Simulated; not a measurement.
Reactions of C$_{3}$H$_{7}$NSi, SMILES `CC([SiH3])=C=N`.

Isolated molecules relaxed with PBE0-D4/def2-TZVP; ΔE leaves out vibrations. CCSD(T)/CBS is the MP2 limit (def2-TZVPP, def2-QZVPP) plus CCSD(T) − MP2 in def2-TZVPP, frozen cores. This one scheme is used for every species. Functionals use def2-TZVPP. B3LYP here is the variant with VWN-RPA as its local correlation; programs differ in this. Triplets are unrestricted, without spin–orbit coupling. Elements past krypton have def2 core potentials. For Cd, Mg outer-core shells are correlated without core-valence functions, which leaves a few kJ/mol of doubt a bond. Each species was taken in one conformer, which may not be the lowest.

```csv
reaction,CCSD(T)/CBS(def2) (kcal/mol)
`CC([SiH3])=C=N` + `N=CO` → `O/C=N/[SiH3]` + `CC=C=N`,?
`CC([SiH3])=C=N` + `C[O][Mg][OH]` → `C[O][Mg][O][SiH3]` + `CC=C=N`,?
`CC([SiH3])=C=N` → `NC1=C[SiH2]C1`,-13.3
`CC([SiH3])=C=N` → `[CH2]` (triplet) + `N=C=C[SiH3]`,103.5
`CC([SiH3])=C=N` + H–F → `CC(F)=C=N` + SiH₄,31.2
`CC([SiH3])=C=N` + H₂ → `CC=C=N` + SiH₄,-0.3
`CC([SiH3])=C=N` + `S[Si]Cl` → `CS[Si]Cl` + `N=C=C[SiH3]`,2.7
`CC([SiH3])=C=N` → `C[SiH](C)C#N`,-47.4
`CC([SiH3])=C=N` + `[NH2][Cd][OH]` → `[NH2][Cd][O][SiH3]` + `CC=C=N`,-21.4
`CC([SiH3])=C=N` + `OBN[SiH3]` → `OBN([SiH3])[SiH3]` + `CC=C=N`,?
```

Q: Fill in the missing values. (An estimate is asked.)

A: Computed: `CC([SiH3])=C=N` + `N=CO` → `O/C=N/[SiH3]` + `CC=C=N`: -6.6 kcal/mol; `CC([SiH3])=C=N` + `C[O][Mg][OH]` → `C[O][Mg][O][SiH3]` + `CC=C=N`: -25.4 kcal/mol; `CC([SiH3])=C=N` + `OBN[SiH3]` → `OBN([SiH3])[SiH3]` + `CC=C=N`: -7.2 kcal/mol.

Largest T1 diagnostic: 0.016, for `[NH2][Cd][OH]`.

Wall times of runs on species here (2 to 13 atoms): PBE0-D4/def2-TZVPP single point (20 runs), 0.05 to 4.3 s each; PBE0-D4/def2-TZVP relaxation (20 runs), 0.15 to 79 s each; MP2/def2-QZVPP single point (11 runs), 9 to 38 s each; PBE0-D4/def2-TZVP vibrational analysis (19 runs), 0.15 s to 2.8 min each. They ran on 2 to 4 threads of various AMD EPYC, Arm Neoverse and Intel Xeon processors (where recorded). Some hosts were shared with other jobs. The program was a development build.
